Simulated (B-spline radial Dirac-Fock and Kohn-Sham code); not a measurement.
These are calculated numbers from a radial B-spline solver; the model is Dirac-Fock energy differences between relaxed states, corrected for Breit and QED terms. Correlation and solid-state effects are left out.

Q: Identify the element and charge state from the binding energies below (tabulated ground configuration; the least bound level is included).

| level | binding energy (eV) |
| --- | --- |
| K | 159965.6 |
| L1 | 34136.9 |
| M1 | 11290.7 |
| M2 | 10837.7 |
| M5 | 8106.3 |
| N4 | 3960.7 |
| N5 | 3857.0 |

A: Rf⁵⁸⁺: Z = 104 with 46 electrons, [Kr] 4d10. The hydrogen-like estimate √(E/Ry) = 108.4 for the K level lies 4.4 above Z (screening lowers it, relativity raises it); the outermost level, at 3857.0 eV, fixes the charge.

Q: An atom or ion in its tabulated ground configuration has these computed binding energies (the last is its least bound level). Which is it?

```tsv
level	binding energy (eV)
2s	2378.3
2p1/2	2189.2
2p3/2	2142.1
3s	748.5
3p1/2	677.8
3p3/2	668.6
3d	575.8
```

A: Br¹⁶⁺: Z = 35 with 19 electrons, [Ar] 3d1.

Q: Identify the element and charge state from the binding energies below (tabulated ground configuration; the least bound level is included).

| level | binding energy (eV) |
| --- | --- |
| L1 | 34766.1 |
| L3 | 25438.4 |
| M1 | 9989.9 |
| M5 | 6417.4 |
| N2 | 3261.0 |
| N5 | 2238.6 |
| O4,5 | 1060.2 |

A: Bh³²⁺: Z = 107 with 75 electrons, [Xe] 4f14 5d7.
